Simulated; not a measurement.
Input (B3LYP/def2-TZVPD):

Input:
```yaml
crystal:
  periodic: [false, false, false]
  atoms:
    - {symbol: C, position_ang: [-1.60374696, -0.08006989, 1.23581037]}
    - {symbol: N, position_ang: [-1.26345571, 0.10514128, -0.16069775]}
    - {symbol: C, position_ang: [-2.41215941, 0.45435675, -0.97449270]}
    - {symbol: B, position_ang: [0.01358359, -0.06299352, -0.75531838]}
    - {symbol: N, position_ang: [1.26806943, -0.12653727, -0.09584900]}
    - {symbol: C, position_ang: [1.55882730, 0.28838358, 1.26195687]}
    - {symbol: C, position_ang: [2.44405442, -0.60226900, -0.79903635]}
    - {symbol: H, position_ang: [-0.81520337, -0.61012285, 1.76237348]}
    - {symbol: H, position_ang: [-2.51616525, -0.68128857, 1.31693146]}
    - {symbol: H, position_ang: [-1.79436008, 0.86851616, 1.75489618]}
    - {symbol: H, position_ang: [-2.12395011, 0.50767247, -2.02205375]}
    - {symbol: H, position_ang: [-2.82872834, 1.42749412, -0.68531433]}
    - {symbol: H, position_ang: [-3.21199370, -0.28899847, -0.86848995]}
    - {symbol: H, position_ang: [0.03504438, -0.16251732, -1.94864979]}
    - {symbol: H, position_ang: [2.46955344, 0.89744951, 1.27492758]}
    - {symbol: H, position_ang: [0.75356611, 0.89596387, 1.66497854]}
    - {symbol: H, position_ang: [1.72795759, -0.56057650, 1.93742755]}
    - {symbol: H, position_ang: [2.84713185, -1.51283985, -0.33801633]}
    - {symbol: H, position_ang: [2.19327767, -0.82917712, -1.83291984]}
    - {symbol: H, position_ang: [3.24180370, 0.15075547, -0.78910079]}
basis:
  gaussian:
    orbitals: def2-TZVPD
hamiltonian:
  xc: {name: B3LYP}
total_charge: 1
magnetization: {spin_polarized: true, initial_magnetization: 1}
```

Output:

```
Functional definition: B3LYP
integrals: 0.46 GiB planned
1882 factors; their error is unknown
0.63 GiB of the device are held for the grids
2.84 GiB of device memory are held for the factors and their scratch space
mean field: 3.99 GiB planned
mean field evaluation 1: about -7993.0585 eV, gradient 6.8e1 eV
mean field evaluation 2: about -7978.0656 eV, gradient 8.7e1 eV
mean field evaluation 4: about -8013.7093 eV, gradient 5.7e0 eV
mean field evaluation 8: about -8013.8268 eV, gradient 1.4e-1 eV
mean field evaluation 16: about -8013.7874 eV, gradient 1.2e-3 eV
mean field -8013.78740644 eV, -294.5012552463 hartree, gradient 2.7e-5 eV, S^2 0.771256; 0 other end points of the search recorded, 0 dependent functions left out
reference -8013.78774000 eV, -294.5012675047 hartree; 28, 27 occupied and 348, 349 virtual orbitals, 1882 factors
Total energy: -8013.78774000 eV, -294.5012675047 hartree
```

This state (charge 1, doublet) is run at the relaxed geometry of the species with charge 0 and multiplicity 1.
